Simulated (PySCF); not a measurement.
PySCF input for H2Si2, SMILES [Si]=[SiH2] (connectivity only; charge and spin as stated), neutral, multiplicity 1, CAM-B3LYP/def2-TZVPD. Coordinates come from a r2SCAN-D4/def2-TZVP optimisation. The isomer is the one that the SMILES or the coordinates give; other isomers of the formula were not compared.

```python
import numpy as np
from pyscf import gto, scf, dft, lo
from pyscf.data import radii
from pyscf.prop.polarizability import rks as pol

mol = gto.M(
    atom='''
    Si    0.00000000    0.00000000   -0.97051059
    Si    0.00000000   -0.00000000    1.22783592
    H     0.00000000   -1.23471303   -1.80127734
    H     0.00000000    1.23471302   -1.80127734
    ''',
    basis='def2-TZVPD',
    charge=0,
    spin=0,
    symmetry=True,
    max_memory=1600,
    verbose=4,
)
mf = dft.RKS(mol, xc='cam-b3lyp').density_fit(auxbasis='def2-universal-jkfit')
mf.grids.level = 3
mf.conv_tol = 1e-10
mf.max_cycle = 100
mf.kernel()
mf.analyze()

# [left out here: the lines that compute and print the populations, bond orders and multipoles]
```

Log of the run:

```
PySCF version 2.14.0

[INPUT] verbose = 4
[INPUT] num. atoms = 4
[INPUT] num. electrons = 30
[INPUT] charge = 0
[INPUT] spin (= nelec alpha-beta = 2S) = 0
[INPUT] symmetry True subgroup None
[INPUT] Mole.unit = angstrom
[INPUT] Symbol           X                Y                Z      unit          X                Y                Z       unit  Magmom
[INPUT]  1 Si     0.000000000000   0.000000000000  -0.970510590000 AA    0.000000000000   0.000000000000  -1.833999216090 Bohr   0.0
[INPUT]  2 Si     0.000000000000   0.000000000000   1.227835920000 AA    0.000000000000   0.000000000000   2.320273614703 Bohr   0.0
[INPUT]  3 H      0.000000000000  -1.234713030000  -1.801277340000 AA    0.000000000000  -2.333269469132  -3.403920846985 Bohr   0.0
[INPUT]  4 H      0.000000000000   1.234713020000  -1.801277340000 AA    0.000000000000   2.333269450235  -3.403920846985 Bohr   0.0

nuclear repulsion = 61.8807076621591
point group symmetry = C2v
symmetry origin: [ 0.00000000e+00 -6.29908703e-10 -3.77945228e-09]
symmetry axis x: [1. 0. 0.]
symmetry axis y: [ 0.000000e+00  1.000000e+00 -4.773774e-10]
symmetry axis z: [0.000000e+00 4.773774e-10 1.000000e+00]
num. orbitals of irrep A1 = 45
num. orbitals of irrep A2 = 10
num. orbitals of irrep B1 = 22
num. orbitals of irrep B2 = 27
number of shells = 40
number of NR pGTOs = 160
number of NR cGTOs = 104
basis = def2-TZVPD
ecp = {}


[settings echo left out]
init E= -579.959556774298
HOMO (B1) = -0.190746753800711  LUMO (B2) = -0.133146418264879  gap/eV = 1.56738
cycle= 1 E= -580.081217613095  delta_E= -0.122  |g|= 0.173  |ddm|= 1.49
HOMO (B1) = -0.26086293191819  LUMO (B2) = -0.111607397834574  gap/eV = 4.06145
cycle= 2 E= -580.085660608872  delta_E= -0.00444  |g|= 0.148  |ddm|= 0.422
HOMO (B1) = -0.255121564842617  LUMO (B2) = -0.0869442071854225  gap/eV = 4.57634
cycle= 3 E= -580.093319050449  delta_E= -0.00766  |g|= 0.0277  |ddm|= 0.192
HOMO (B1) = -0.25383557671389  LUMO (B2) = -0.0865551179366264  gap/eV = 4.55193
cycle= 4 E= -580.093621793155  delta_E= -0.000303  |g|= 0.00871  |ddm|= 0.0423
HOMO (B1) = -0.254564657918029  LUMO (B2) = -0.0860790356507559  gap/eV = 4.58473
cycle= 5 E= -580.093654465187  delta_E= -3.27e-05  |g|= 0.00103  |ddm|= 0.0137
HOMO (B1) = -0.254464657122099  LUMO (B2) = -0.0860577156731575  gap/eV = 4.58259
cycle= 6 E= -580.093655854144  delta_E= -1.39e-06  |g|= 0.000395  |ddm|= 0.00261
HOMO (B1) = -0.254527500778956  LUMO (B2) = -0.0860792920729176  gap/eV = 4.58371
cycle= 7 E= -580.093655972255  delta_E= -1.18e-07  |g|= 0.000101  |ddm|= 0.000779
HOMO (B1) = -0.25450516637063  LUMO (B2) = -0.0860448793107045  gap/eV = 4.58404
cycle= 8 E= -580.093655980887  delta_E= -8.63e-09  |g|= 2.28e-05  |ddm|= 0.000243
HOMO (B1) = -0.254509496408264  LUMO (B2) = -0.0860464648829256  gap/eV = 4.58411
cycle= 9 E= -580.093655981632  delta_E= -7.44e-10  |g|= 7.94e-06  |ddm|= 9.69e-05
HOMO (B1) = -0.254508767012508  LUMO (B2) = -0.0860447926745724  gap/eV = 4.58414
cycle= 10 E= -580.093655981709  delta_E= -7.74e-11  |g|= 9.45e-07  |ddm|= 3.3e-05
HOMO (B1) = -0.254508756242672  LUMO (B2) = -0.0860449209134151  gap/eV = 4.58413
Extra cycle  E= -580.09365598171  delta_E= -1.25e-12  |g|= 6.27e-07  |ddm|= 2.63e-06
converged SCF energy = -580.09365598171
**** SCF Summaries ****
Total Energy =                        -580.093655981710185
Nuclear Repulsion Energy =              61.880707662159146
One-electron Energy =                 -926.537532832731245
Two-electron Energy =                  284.563169188861991
Two-electron Coulomb Energy =          327.022504476481458
DFT Exchange-Correlation Energy =      -42.459335287619467
HOMO-LUMO gap [eV] =                     4.584134453554111
Wave-function symmetry = A1
occupancy for each irrep:     A1   A2   B1   B2
                               9    0    3    3
**** MO energy ****
MO #1 (A1 #1), energy= -66.2193180295715 occ= 2
MO #2 (A1 #2), energy= -66.1794087826449 occ= 2
MO #3 (A1 #3), energy= -5.37709401867174 occ= 2
MO #4 (A1 #4), energy= -5.34599504091939 occ= 2
MO #5 (B2 #1), energy= -3.74073019442768 occ= 2
MO #6 (B1 #1), energy= -3.73246567624612 occ= 2
MO #7 (A1 #5), energy= -3.73050395716567 occ= 2
MO #8 (B1 #2), energy= -3.7057383928523 occ= 2
MO #9 (B2 #2), energy= -3.70316965685114 occ= 2
MO #10 (A1 #6), energy= -3.70204659240281 occ= 2
MO #11 (A1 #7), energy= -0.62333225744602 occ= 2
MO #12 (A1 #8), energy= -0.501948072933123 occ= 2
MO #13 (B2 #3), energy= -0.426641102410374 occ= 2
MO #14 (A1 #9), energy= -0.312412509447114 occ= 2
MO #15 (B1 #3), energy= -0.254508756242672 occ= 2
MO #16 (B2 #4), energy= -0.0860449209134151 occ= 0
MO #17 (B1 #4), energy= -0.0274507946948841 occ= 0
MO #18 (A1 #10), energy= 0.0330855342850808 occ= 0
MO #19 (A1 #11), energy= 0.0390355939982042 occ= 0
MO #20 (A1 #12), energy= 0.0639943445678508 occ= 0
MO #21 (B2 #5), energy= 0.0901858097084842 occ= 0
MO #22 (A2 #1), energy= 0.0906027268080526 occ= 0
MO #23 (A1 #13), energy= 0.0956991127697346 occ= 0
MO #24 (A1 #14), energy= 0.112611710169711 occ= 0
MO #25 (B2 #6), energy= 0.113483822635036 occ= 0
MO #26 (B1 #5), energy= 0.131251042119988 occ= 0
MO #27 (A1 #15), energy= 0.134500923893034 occ= 0
MO #28 (B1 #6), energy= 0.145553231640022 occ= 0
MO #29 (B2 #7), energy= 0.148994761567077 occ= 0
MO #30 (A2 #2), energy= 0.157808209761932 occ= 0
MO #31 (A1 #16), energy= 0.18429459841486 occ= 0
MO #32 (A1 #17), energy= 0.213840057275625 occ= 0
MO #33 (B2 #8), energy= 0.225515235642789 occ= 0
MO #34 (B1 #7), energy= 0.228232223808638 occ= 0
MO #35 (A1 #18), energy= 0.259349071367749 occ= 0
MO #36 (A1 #19), energy= 0.288399047306251 occ= 0
MO #37 (B1 #8), energy= 0.291004518548448 occ= 0
MO #38 (A2 #3), energy= 0.29979081318463 occ= 0
MO #39 (B2 #9), energy= 0.309621217774803 occ= 0
MO #40 (A1 #20), energy= 0.328888992234107 occ= 0
MO #41 (B2 #10), energy= 0.34187602046708 occ= 0
MO #42 (B1 #9), energy= 0.350942779675933 occ= 0
MO #43 (A2 #4), energy= 0.354489264155564 occ= 0
MO #44 (A1 #21), energy= 0.368118518250451 occ= 0
MO #45 (A1 #22), energy= 0.376018141272137 occ= 0
MO #46 (B1 #10), energy= 0.397959707835961 occ= 0
MO #47 (B2 #11), energy= 0.398917480213749 occ= 0
MO #48 (A1 #23), energy= 0.421087200168422 occ= 0
MO #49 (A2 #5), energy= 0.432752747684575 occ= 0
MO #50 (B2 #12), energy= 0.50112778615255 occ= 0
MO #51 (A1 #24), energy= 0.508832586167674 occ= 0
MO #52 (B1 #11), energy= 0.512833844220296 occ= 0
MO #53 (B2 #13), energy= 0.524769638060785 occ= 0
MO #54 (A1 #25), energy= 0.56410746633564 occ= 0
MO #55 (A1 #26), energy= 0.628153703964342 occ= 0
MO #56 (A1 #27), energy= 0.674460623805688 occ= 0
MO #57 (A1 #28), energy= 0.75156019473455 occ= 0
MO #58 (B2 #14), energy= 0.779409233794039 occ= 0
MO #59 (B2 #15), energy= 0.987521702780085 occ= 0
MO #60 (A2 #6), energy= 0.992322583478293 occ= 0
MO #61 (B1 #12), energy= 1.01036565676549 occ= 0
MO #62 (A1 #29), energy= 1.01491604505497 occ= 0
MO #63 (B1 #13), energy= 1.04602914938852 occ= 0
MO #64 (B2 #16), energy= 1.05294240930417 occ= 0
MO #65 (A1 #30), energy= 1.07148245217695 occ= 0
MO #66 (A2 #7), energy= 1.1000391377124 occ= 0
MO #67 (A1 #31), energy= 1.10839299988279 occ= 0
MO #68 (B1 #14), energy= 1.10846229679979 occ= 0
MO #69 (B1 #15), energy= 1.14094367228749 occ= 0
MO #70 (A2 #8), energy= 1.15003722585541 occ= 0
MO #71 (B2 #17), energy= 1.15867188415025 occ= 0
MO #72 (A1 #32), energy= 1.18902723153672 occ= 0
MO #73 (B2 #18), energy= 1.21066032155037 occ= 0
MO #74 (A1 #33), energy= 1.23345566089239 occ= 0
MO #75 (B2 #19), energy= 1.24944972462633 occ= 0
MO #76 (B1 #16), energy= 1.25899184718748 occ= 0
MO #77 (B1 #17), energy= 1.287044308514 occ= 0
MO #78 (A2 #9), energy= 1.29319964877515 occ= 0
MO #79 (B2 #20), energy= 1.35602606204805 occ= 0
MO #80 (A1 #34), energy= 1.36073896508141 occ= 0
MO #81 (B1 #18), energy= 1.38889009079262 occ= 0
MO #82 (A1 #35), energy= 1.39684738355761 occ= 0
MO #83 (A1 #36), energy= 1.52399332970264 occ= 0
MO #84 (B2 #21), energy= 1.56403657563714 occ= 0
MO #85 (B2 #22), energy= 1.64785598784269 occ= 0
MO #86 (B1 #19), energy= 1.73921212358414 occ= 0
MO #87 (A1 #37), energy= 1.88216038715204 occ= 0
MO #88 (A1 #38), energy= 1.89760289864558 occ= 0
MO #89 (A1 #39), energy= 1.9105885636644 occ= 0
MO #90 (B1 #20), energy= 1.94205104934311 occ= 0
MO #91 (A2 #10), energy= 2.03279250864747 occ= 0
MO #92 (B2 #23), energy= 2.25175136512539 occ= 0
MO #93 (B2 #24), energy= 2.51132435762216 occ= 0
MO #94 (A1 #40), energy= 2.55381478531496 occ= 0
MO #95 (A1 #41), energy= 2.84258863565189 occ= 0
MO #96 (B2 #25), energy= 3.01304926555073 occ= 0
MO #97 (B1 #21), energy= 6.05475656547952 occ= 0
MO #98 (B2 #26), energy= 6.15382358955742 occ= 0
MO #99 (B1 #22), energy= 6.20132744838707 occ= 0
MO #100 (B2 #27), energy= 6.34257546535294 occ= 0
MO #101 (A1 #42), energy= 6.34736100179073 occ= 0
MO #102 (A1 #43), energy= 6.44151962470038 occ= 0
MO #103 (A1 #44), energy= 9.7743715259954 occ= 0
MO #104 (A1 #45), energy= 10.56495032241 occ= 0
 ** Mulliken pop on meta-lowdin orthogonal AOs  **
 ** Mulliken pop  **
pop of  0 Si 1s           1.99999
pop of  0 Si 2s           1.99963
pop of  0 Si 3s           1.14874
pop of  0 Si 4s           0.00499
pop of  0 Si 5s           0.00071
pop of  0 Si 6s           0.00025
pop of  0 Si 2px          1.99981
pop of  0 Si 2py          1.99983
pop of  0 Si 2pz          1.99983
pop of  0 Si 3px          0.96315
pop of  0 Si 3py          0.85462
pop of  0 Si 3pz          0.92399
pop of  0 Si 4px          0.00085
pop of  0 Si 4py          0.00637
pop of  0 Si 4pz          0.00948
pop of  0 Si 5px          0.00013
pop of  0 Si 5py          0.00046
pop of  0 Si 5pz          0.00024
pop of  0 Si 6px          0.00006
pop of  0 Si 6py          0.00006
pop of  0 Si 6pz          0.00005
pop of  0 Si 3dxy         0.00000
pop of  0 Si 3dyz         0.00535
pop of  0 Si 3dz^2        0.00561
pop of  0 Si 3dxz         0.00975
pop of  0 Si 3dx2-y2      0.00441
pop of  0 Si 4dxy         0.00000
pop of  0 Si 4dyz         0.00290
pop of  0 Si 4dz^2        0.00031
pop of  0 Si 4dxz         0.00001
pop of  0 Si 4dx2-y2      0.00059
pop of  0 Si 5dxy         0.00000
pop of  0 Si 5dyz         0.00043
pop of  0 Si 5dz^2        0.00007
pop of  0 Si 5dxz         0.00004
pop of  0 Si 5dx2-y2      0.00014
pop of  0 Si 4f-3         0.00006
pop of  0 Si 4f-2         0.00000
pop of  0 Si 4f-1         0.00026
pop of  0 Si 4f+0         0.00190
pop of  0 Si 4f+1         0.00072
pop of  0 Si 4f+2         0.00038
pop of  0 Si 4f+3         0.00020
pop of  1 Si 1s           1.99999
pop of  1 Si 2s           1.99964
pop of  1 Si 3s           1.77858
pop of  1 Si 4s           0.00853
pop of  1 Si 5s           0.00023
pop of  1 Si 6s           0.00016
pop of  1 Si 2px          1.99984
pop of  1 Si 2py          1.99974
pop of  1 Si 2pz          1.99986
pop of  1 Si 3px          1.01115
pop of  1 Si 3py          0.01339
pop of  1 Si 3pz          1.09869
pop of  1 Si 4px          0.00045
pop of  1 Si 4py          0.00136
pop of  1 Si 4pz          0.00336
pop of  1 Si 5px          0.00023
pop of  1 Si 5py          0.00007
pop of  1 Si 5pz          0.00040
pop of  1 Si 6px          0.00008
pop of  1 Si 6py          0.00001
pop of  1 Si 6pz          0.00009
pop of  1 Si 3dxy         0.00000
pop of  1 Si 3dyz         0.00007
pop of  1 Si 3dz^2        0.01452
pop of  1 Si 3dxz         0.01303
pop of  1 Si 3dx2-y2      0.00035
pop of  1 Si 4dxy         0.00000
pop of  1 Si 4dyz         0.00082
pop of  1 Si 4dz^2        0.00011
pop of  1 Si 4dxz         0.00000
pop of  1 Si 4dx2-y2      0.00006
pop of  1 Si 5dxy         0.00000
pop of  1 Si 5dyz         0.00001
pop of  1 Si 5dz^2        0.00026
pop of  1 Si 5dxz         0.00002
pop of  1 Si 5dx2-y2      0.00000
pop of  1 Si 4f-3         0.00000
pop of  1 Si 4f-2         0.00000
pop of  1 Si 4f-1         0.00011
pop of  1 Si 4f+0         0.00071
pop of  1 Si 4f+1         0.00035
pop of  1 Si 4f+2         0.00003
pop of  1 Si 4f+3         0.00007
pop of  2 H 1s            1.04502
pop of  2 H 2s            0.00302
pop of  2 H 3s            0.00027
pop of  2 H 2px           0.00002
pop of  2 H 2py           0.00225
pop of  2 H 2pz           0.00142
pop of  2 H 3px           0.00000
pop of  2 H 3py           0.00072
pop of  2 H 3pz           0.00090
pop of  3 H 1s            1.04502
pop of  3 H 2s            0.00302
pop of  3 H 3s            0.00027
pop of  3 H 2px           0.00002
pop of  3 H 2py           0.00225
pop of  3 H 2pz           0.00142
pop of  3 H 3px           0.00000
pop of  3 H 3py           0.00072
pop of  3 H 3pz           0.00090
 [note: PySCF takes these on meta-Lowdin orbitals]
 ** Mulliken atomic charges  **
charge of    0Si =      0.05365
charge of    1Si =      0.05363
charge of    2H =     -0.05364
charge of    3H =     -0.05364
Dipole moment(X, Y, Z, Debye):  0.00000, -0.00000, -0.19439
Mulliken charges [ 0.0277  0.0475 -0.0376 -0.0376] spin [0. 0. 0. 0.]
lowdin charges [ 0.1572  0.2089 -0.1831 -0.1831] spin [0. 0. 0. 0.]
meta_lowdin charges [ 0.0536  0.0536 -0.0536 -0.0536] spin [0. 0. 0. 0.]
IAO charges [ 0.1069  0.0589 -0.0829 -0.0829] spin [0. 0. 0. 0.]
bond order Si1-Si2: Mayer 1.842, Wiberg (Lowdin) 2.361
bond order Si1-H3: Mayer 0.937, Wiberg (Lowdin) 1.058
bond order Si2-H3: Mayer 0.053, Wiberg (Lowdin) 0.255
bond order Si1-H4: Mayer 0.937, Wiberg (Lowdin) 1.058
bond order Si2-H4: Mayer 0.053, Wiberg (Lowdin) 0.255
bond order H3-H4: Mayer 0.008, Wiberg (Lowdin) 0.143
dipole / D [ 0.     -0.     -0.1944] traceless quadrupole (Buckingham) / D A [[-3.7409  0.      0.    ]
 [ 0.      4.3445  0.    ]
 [ 0.      0.     -0.6036]]
ESP charges [-0.1847  0.0424  0.0711  0.0711]
Isotropic polarizability 75.5137018536
Polarizability anisotropy 45.167384468
```

The calculation finished and met its thresholds.
